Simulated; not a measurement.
Reaction (cleavage of the Ga–B bond): `[GaH2][B]1B[SiH2]1` + `CCN` → `CC[NH][GaH2]` + `B1B[SiH2]1`

Program: an electronic-structure code. Geometries: PBE0-D4/def2-TZVP. ΔE: electronic, gas phase. CCSD(T)/CBS adds triple-zeta CCSD(T) − MP2 to the extrapolated MP2 energy (def2 sets, frozen cores). Functionals use def2-TZVPP. For Ga outer-core shells are correlated without core-valence functions, which leaves a few kJ/mol of doubt a bond. Scalar relativity is left out up to krypton. Each species was taken in one conformer, which may not be the lowest.

`[GaH2][B]1B[SiH2]1`:

```xyz
9

Ga   -0.676   -1.473   -1.227
B    -0.722   -0.102    0.285
B    -0.701    0.556    1.629
Si    0.874    0.957    0.236
H    -2.012   -1.897   -1.936
H     0.683   -2.081   -1.727
H    -0.648    1.197    2.620
H     1.318    2.196    0.931
H     1.884    0.647   -0.811
```

`CCN`:

```xyz
10

C     0.017    0.629    0.869
C    -0.098    0.241   -0.598
N     0.051   -1.175   -0.890
H    -0.106    1.707    1.009
H     0.995    0.349    1.272
H    -0.747    0.125    1.468
H     0.653    0.783   -1.181
H    -1.069    0.562   -0.988
H    -0.648   -1.713   -0.390
H     0.953   -1.507   -0.570
```

`CC[NH][GaH2]`:

Cartesian coordinates in Å:
```
C 1.583 -0.662 -0.080
C 0.251 -0.308 -0.720
N -0.434 0.773 -0.051
Ga -2.019 0.706 0.831
H 2.258 0.199 -0.084
H 2.077 -1.475 -0.621
H 1.442 -0.971 0.958
H -0.402 -1.186 -0.710
H 0.415 -0.065 -1.780
H 0.086 1.637 -0.069
H -2.512 2.030 1.494
H -2.744 -0.678 0.832
```

`B1B[SiH2]1`:

Cartesian coordinates in Å:
```
B 0.418 -0.194 1.222
B 0.334 -1.250 0.191
Si -0.282 0.542 -0.529
H 0.450 0.697 1.995
H 0.246 -2.032 -0.688
H -0.526 1.979 -0.251
H -0.640 0.258 -1.940
```

```csv
level,ΔE (kJ/mol),difference from CCSD(T)/CBS
LDA (SPW92),-25.6,-6.0
PBE-D4,-16.0,3.6
r2SCAN-D4,-18.5,1.1
B97M-V,-13.3,6.3
PBE,-15.9,3.7
r2SCAN0,-14.6,5.0
CAM-B3LYP,-26.2,-6.6
HF/def2-QZVPP,-15.3,4.3
MP2/def2-QZVPP,-19.8,-0.2
SCS-MP2/def2-QZVPP,-21.3,-1.7
CCSD(T)/CBS,-19.6,0
```

Largest T1 diagnostic among the species: 0.015.

From BLYP to BHLYP (50 % exact exchange), in def2-TZVPP and without D4, ΔE moves by +6.4 kJ/mol. In def2-TZVPP, CCSD(T) changes the Hartree–Fock value by −3.9 kJ/mol (the triples alone add −0.5 kJ/mol) and MP2 changes it by −4.4 kJ/mol. At CCSD(T), def2-SVP lies −5.9 kJ/mol from the extrapolated value and def2-TZVPP +1.8 kJ/mol.

CCSD(T)/CBS has its own doubt, a few kJ/mol and more with outer-core shells, so smaller differences from it don't rank the levels.

Wall times of runs on species here (7 to 12 atoms): PBE-D4/def2-TZVPP single point (4 runs), 1.2 to 4.8 s each; CCSD(T)/def2-SVP single point (4 runs), 0.6 to 13 s each; r2SCAN-D4/def2-TZVPP single point (4 runs), 2 to 10 s each; MP2/def2-QZVPP single point (4 runs), 7 to 59 s each; PBE0-D4/def2-TZVP relaxation (4 runs), 7.5 s to 1.9 min each; PBE0-D4/def2-TZVP vibrational analysis (4 runs), 36 s to 5.7 min each. They ran on 2 to 4 threads of various Arm Neoverse and Intel Xeon processors (where recorded). Some hosts were shared with other jobs. The program was a development build.
